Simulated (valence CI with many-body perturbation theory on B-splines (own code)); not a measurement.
## Hs IV: calculated level list

Computed by relativistic CI+MBPT: five valence electrons over a frozen Dirac-Fock core [Rn] 5f14, a basis of 7 s, 7 p, 8 d, 6 f, 4 g, 1 h functions for each j, with the one-electron correlation potential Σ1 (screened to all orders), the two-electron term Σ2, the three-electron term Σ3, Breit, model QED; selected single and double excitations, second order for the rest, scaled by the run's own slope (own B-spline code, finite nucleus).

No measured levels were compared; by estimate terms of the open shell hold to 2 to 4 % of their energy, and close levels can change places; different configurations can be misplaced against each other by 1,000 to 8,000 cm⁻¹. Core correlation moves these levels by up to 7200 cm⁻¹, and in measured spectra 5 to 20 % of such shifts remained as error; rates that hang on mixing are uncertain with them. Among the levels kept, up to 1400 cm⁻¹ of a level comes from second order outside the variational space, and about a tenth of that is noise between levels of different J, which matters for small intervals. Only levels of the ground parity were solved; by the run's estimate the other parity begins above the list, which can be wrong where configurations are misplaced.

Levels 1 to 45 of 48, with energies above the lowest level, (6d3/2^4 7s) J=1/2. "Leading %" is the weight of the configuration and term that name the level; weights of strongly mixed levels are sums over their largest components and can fall short. In the jj column 3d3/2^4 stands for four electrons in 3d with j = 3/2. Lifetimes count E1, E2, E3, M1 and M2 decay at the calculated energies, and are blank where another channel may lead or the interval is too uncertain; long ones can be off by a factor of two.

```csv
No.,Configuration,Term,J,E (eV),Leading %,Leading jj,Lifetime
1,6d4 7s,6D,1/2,0.0000,43,6d3/2^4 7s (70 %),
2,6d5,6S,5/2,0.6687,39,6d3/2^4 6d5/2 (62 %),904 s
3,6d4 7s,6D,3/2,1.157,68,6d3/2^3 6d5/2 7s (79 %),32.1 ms
4,6d4 7s,6D,5/2,1.942,70,6d3/2^3 6d5/2 7s (49 %),
5,6d5,6S,5/2,2.035,25,6d3/2^3 6d5/2^2 (51 %),
6,6d5,4P,3/2,2.278,13,6d3/2^3 6d5/2^2 (34 %),54.3 ms
7,6d4 7s,6D,7/2,2.353,59,6d3/2^3 6d5/2 7s (51 %),643 ms
8,6d4 7s,6D,1/2,2.391,32,6d3/2^3 6d5/2 7s (40 %),13.8 ms
9,6d4 7s,6D,9/2,2.533,39,6d3/2^3 6d5/2 7s (64 %),3.64 s
10,6d5,4D,5/2,2.912,28,6d3/2^3 6d5/2^2 (40 %),61.8 ms
11,6d3 7s2,4F,3/2,2.935,24,6d3/2^3 7s^2 (31 %),78.7 ms
12,6d5,4G,7/2,2.957,34,6d3/2^3 6d5/2^2 (81 %),35.1 ms
13,6d4 7s,4H,7/2,3.182,27,6d3/2^3 6d5/2 7s (64 %),151 ms
14,6d5,4G,11/2,3.420,52,6d3/2^3 6d5/2^2 (83 %),14.9 s
15,6d5,4G,9/2,3.491,49,6d3/2^3 6d5/2^2 (66 %),574 ms
16,6d4 7s,2D,5/2,3.534,19,6d3/2^2 6d5/2^2 7s (30 %),14.9 ms
17,6d4 7s,4D,1/2,3.558,31,6d3/2^2 6d5/2^2 7s (28 %),14.7 ms
18,6d4 7s,4F,3/2,3.726,18,6d3/2^3 6d5/2 7s (28 %),21.4 ms
19,6d4 7s,6D,9/2,4.039,33,6d3/2^2 6d5/2^2 7s (56 %),20.3 ms
20,6d3 7s2,4F,5/2,4.058,21,6d3/2^2 6d5/2^3 (29 %),12.5 ms
21,6d5,4D,7/2,4.098,17,6d3/2^2 6d5/2^3 (25 %),20.7 ms
22,6d5,4D,1/2,4.172,42,6d3/2^2 6d5/2^3 (37 %),6.72 ms
23,6d5,4D,3/2,4.331,19,6d3/2^3 6d5/2^2 (43 %),7.75 ms
24,6d4 7s,4G,5/2,4.365,26,6d3/2^2 6d5/2^2 7s (44 %),13.4 ms
25,6d5,2F,7/2,4.414,25,6d3/2^3 6d5/2^2 (50 %),
26,6d5,4G,7/2,4.579,23,6d3/2^2 6d5/2^3 (46 %),
27,6d4 7s,4H,11/2,4.674,43,6d3/2^2 6d5/2^2 7s (70 %),37.7 ms
28,6d4 7s,4G,5/2,4.774,20,6d3/2^3 6d5/2 7s (37 %),17.6 ms
29,6d5,2G,7/2,4.917,21,6d3/2^2 6d5/2^2 7s (54 %),30.3 ms
30,6d3 7s2,2G,9/2,4.971,14,6d3/2^2 6d5/2^2 7s (28 %),54.6 ms
31,6d4 7s,4H,13/2,5.187,63,6d3/2^2 6d5/2^2 7s (84 %),855 ms
32,6d5,4G,9/2,5.215,22,6d3/2^2 6d5/2^3 (50 %),24.1 ms
33,6d5,2S,1/2,5.231,24,6d3/2^2 6d5/2^2 7s (33 %),9.31 ms
34,6d4 7s,4F,3/2,5.237,33,6d3/2^2 6d5/2^2 7s (61 %),
35,6d5,2I,11/2,5.359,39,6d3/2^2 6d5/2^3 (64 %),18.8 ms
36,6d5,2D,3/2,5.407,32,6d3/2^2 6d5/2^2 7s (27 %),
37,6d4 7s,4P,5/2,5.454,19,6d3/2^2 6d5/2 7s^2 (22 %),
38,6d3 7s2,4P,1/2,5.543,20,6d3/2^2 6d5/2 7s^2 (32 %),7.32 ms
39,6d5,2F,5/2,5.570,20,6d3/2^2 6d5/2^2 7s (37 %),
40,6d4 7s,4H,7/2,5.658,15,6d3/2^2 6d5/2^2 7s (38 %),13.2 ms
41,6d4 7s,4G,9/2,5.675,21,6d3/2^2 6d5/2^2 7s (58 %),16.8 ms
42,6d5,2I,13/2,5.801,91,6d3/2^2 6d5/2^3 (91 %),77.1 ms
43,6d4 7s,4D,5/2,5.877,40,6d3/2^2 6d5/2^2 7s (61 %),10.5 ms
44,6d4 7s,4P,3/2,5.878,31,6d3/2^2 6d5/2^2 7s (27 %),4.71 ms
45,6d5,2F,7/2,5.896,24,6d3/2^2 6d5/2^2 7s (34 %),23.0 ms
```

Where two levels of one J and parity lie close, their mixing, g and order are uncertain.

The ionisation energy to 6d4 3P_0 of the next ion comes out as 37.616 eV (NIST: 37.7 ± 0.5 eV (semi-empirical)). All 48 levels together are meant to be complete up to 6.232 eV.

Cost: the run behind this took 12 min of wall time on one thread of Intel Xeon at 2.3 GHz. The host was shared with other jobs.
